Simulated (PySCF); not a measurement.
C8H8N2S, SMILES Cn1cccc1-c1cncs1.

Geometry optimised at B3LYP-D3(BJ)/def2-SVP. The structure was generated by enumeration, and PubChem lists no compound with its InChIKey, so it may never have been made. Other conformers were not sampled.

Two levels are set side by side: TDA-PBE/def2-SVP (PySCF) and TDA-B3LYP/def2-SVP (PySCF). Vertical, same geometry. The lowest singlet is HOMO→LUMO 81 % with PBE and HOMO→LUMO 91 % with the other functional; states are paired by order. Differences are taken from unrounded values.

| quantity | TDA-B3LYP |
|---|---|
| lowest singlet excitation (eV) | 4.25 |
| lowest triplet excitation (TDA) (eV) | 2.97 |
| first bright state (f over 0.05) (eV) | 4.25 |
| its oscillator strength | 0.36 |

**Question.** What does TDA-PBE give, and how far is it from TDA-B3LYP? (An estimate is asked for; the answer gives what the named calculation found.)

**Answer.** 
| quantity | TDA-PBE | TDA-PBE minus TDA-B3LYP |
|---|---|---|
| lowest singlet excitation (eV) | 3.86 | -0.39 |
| lowest triplet excitation (TDA) (eV) | 2.86 | -0.11 |
| first bright state (f over 0.05) (eV) | 3.86 | -0.39 |
| its oscillator strength | 0.25 | -0.11 |

A lower first singlet is the usual sign of a functional without exact exchange. Differences between two approximate levels are no errors against the true value.

Rough cost on one machine, each run with all the roots and properties that it gave: TDA-B3LYP against TDA-PBE within a factor of 2.
